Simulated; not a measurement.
Job for Ga(F)2(OH)(SH2) (F2GaH3OS), SMILES S.[OH][Ga]([F])[F] (of its parts, which are bonded in the computed structure), neutral, multiplicity 1, PBE/def2-SVPD. Geometry optimised at PBE0-D3(BJ)/def2-SVP. The values are those of a single conformer.

Input:
```yaml
crystal:
  periodic: [false, false, false]
  atoms:
    - {symbol: Ga, position_ang: [0.42574119, 0.18330284, -0.20724009]}
    - {symbol: F, position_ang: [0.99699921, 1.54037583, 0.74349256]}
    - {symbol: F, position_ang: [1.19911220, -1.36616674, 0.10280788]}
    - {symbol: O, position_ang: [-0.26408187, 0.46071443, -1.82829694]}
    - {symbol: H, position_ang: [-0.16745899, 1.37018503, -2.12882751]}
    - {symbol: S, position_ang: [-1.70618988, -0.60311010, 0.92890920]}
    - {symbol: H, position_ang: [-2.23977486, -0.82350494, -0.29542850]}
    - {symbol: H, position_ang: [-1.14405291, -1.83290396, 0.99582297]}
basis:
  gaussian:
    orbitals: def2-SVPD
hamiltonian:
  xc: {name: PBE}
```

Output:

```
WARN dft: RAYON_NUM_THREADS=1 ignored (pool sized by the plan → 1); use --threads N
Functional definition: PBE
integrals: 0.11 GiB planned
1432 factors; their error is unknown
mean field: 0.63 GiB planned
mean field evaluation 1: about -70699.1114 eV, gradient 8.8e1 eV
mean field evaluation 2: about -70567.4125 eV, gradient 2.3e2 eV
mean field evaluation 4: about -70710.9506 eV, gradient 2.1e1 eV
mean field evaluation 8: about -70711.6432 eV, gradient 2.7e-1 eV
mean field evaluation 16: about -70711.5958 eV, gradient 6.2e-4 eV
mean field -70711.59575280 eV, -2598.6032138743 hartree, gradient 3.1e-5 eV, S^2 0.000000; 0 other end points of the search recorded, 0 dependent functions left out
reference -70711.59581468 eV, -2598.6032161483 hartree; 38, 38 occupied and 120, 120 virtual orbitals, 1432 factors
Total energy: -70711.59581468 eV, -2598.6032161483 hartree
```

Self-consistency was reached.
